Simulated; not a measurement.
Program: an electronic-structure code.

The input (input.yaml):

```yaml
crystal:
  periodic: [false, false, false]
  atoms:
    - { symbol: B, position_ang: [0.521995, -0.531006, 1.47702] }
    - { symbol: Si, position_ang: [1.407402, 1.081553, 0.623464] }
    - { symbol: Cl, position_ang: [1.176805, -2.149541, 1.232107] }
    - { symbol: Cl, position_ang: [-0.882394, -0.340635, 2.525445] }
    - { symbol: H, position_ang: [-1.306421, 0.567211, -1.244094] }
    - { symbol: C, position_ang: [-1.436938, -0.510635, -1.428417] }
    - { symbol: H, position_ang: [0.429229, 2.196812, 0.406692] }
    - { symbol: H, position_ang: [2.474172, 1.572779, 1.563412] }
    - { symbol: H, position_ang: [2.06202, 0.723197, -0.676752] }
    - { symbol: H, position_ang: [-2.006733, -0.958668, -0.600093] }
    - { symbol: H, position_ang: [-0.452479, -0.997311, -1.50793] }
    - { symbol: H, position_ang: [-1.986656, -0.653756, -2.371054] }
basis:
  gaussian: { orbitals: "6-31G*" }
hamiltonian:
  xc: pbe
  dispersion: d4
neb:
  order_check: false
  images: 7
  f_tol: 0.05
  max_iterations: 8
  spring: 20.0
  final_atoms:
    - { symbol: B, position_ang: [-0.74802118, -1.22167912, 0.62934951] }
    - { symbol: Si, position_ang: [1.61996046, 1.7663128, 0.08902276] }
    - { symbol: Cl, position_ang: [0.61384876, -2.30532645, 0.94410034] }
    - { symbol: Cl, position_ang: [-1.25460048, -0.14091144, 1.93780112] }
    - { symbol: H, position_ang: [0.81139643, 0.8295282, -0.75844142] }
    - { symbol: C, position_ang: [-1.51590679, -1.2611159, -0.73175504] }
    - { symbol: H, position_ang: [0.76694804, 2.9318273, 0.48513111] }
    - { symbol: H, position_ang: [2.10007646, 1.04541914, 1.30899915] }
    - { symbol: H, position_ang: [2.79324552, 2.25084575, -0.70798202] }
    - { symbol: H, position_ang: [-2.30031349, -2.04180975, -0.66597075] }
    - { symbol: H, position_ang: [-0.86101668, -1.54194902, -1.57248651] }
    - { symbol: H, position_ang: [-2.02561505, -0.31114152, -0.95796824] }
  initial_path: idpp
  relax_end_points: true
```

Command:

```bash
$ dft run input.yaml --threads 2 --pin off --max-ram 3072MiB --backend cpu --events-out ev --progress --plain --runs-dir out
```

Q: What happens when this is run?

A: The input was rejected before any iteration.

```
Error: invalid value for `basis.gaussian`: such a run doesn't read neb.relax_end_points; remove what it names
```

Timing: the PBE-D4/6-31G* path search behind this (12 atoms in its input) lasted 0.02 s of wall time on 2 threads of Arm Neoverse V2. The host was shared, so the time is rough. The program was a development build.
